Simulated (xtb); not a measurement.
C4H12AlN2 (SMILES C[N](C)[Al][N](C)C), doublet, at a GFN2-xTB geometry (such geometries of metal compounds can be far from the true shape) (the spin is typed, not shown lowest).

Input for xtb:
```
$ xtb mol.xyz --gfn 2 --uhf 1 --gbsa thf --json

# file mol.xyz
19

Al    -0.77400190    -0.09563900    -0.20362177
N     -0.24218619     1.63728664    -0.04041159
C     -0.88518620     2.72949024    -0.74749863
C      0.87059856     2.09110412     0.76983589
H     -1.27488723     3.48063640    -0.05002821
H     -0.18730929     3.23012582    -1.42984491
H     -1.71644896     2.32762751    -1.33204292
H      1.64875133     2.56056482     0.15527260
H      0.54411526     2.82192820     1.51967494
H      1.30118226     1.23093388     1.28334899
N      0.14904019    -1.64879616     0.01590706
C     -0.48795083    -2.89916095     0.38625844
C      1.58498074    -1.78768221    -0.12383049
H     -0.30737920    -3.67614803    -0.36622903
H     -0.11576717    -3.26757525     1.35011259
H     -1.56488558    -2.73308329     0.46880066
H      2.05071581    -2.10344278     0.81797056
H      1.83969778    -2.52737403    -0.89254956
H      2.00160812    -0.82282692    -0.41446220
```

### Question
What partial charges in atom order does GFN2-xTB with GBSA(thf) in xtb 6.7.1 give?

### Answer
Al1 0.29, N2 -0.27, C3 -0.02, C4 -0.02, H5 0.03, H6 0.02, H7 0.04, H8 0.02, H9 0.02, H10 0.04, N11 -0.27, C12 -0.02, C13 -0.02, H14 0.03, H15 0.02, H16 0.04, H17 0.02, H18 0.02, H19 0.04

### Question
Estimate the dipole moment that GFN2-xTB with GBSA(thf) returns for this input.

### Answer
0.48 D

### Question
What total energy does GFN2-xTB with GBSA(thf) give?

### Answer
-21.5691 Eh
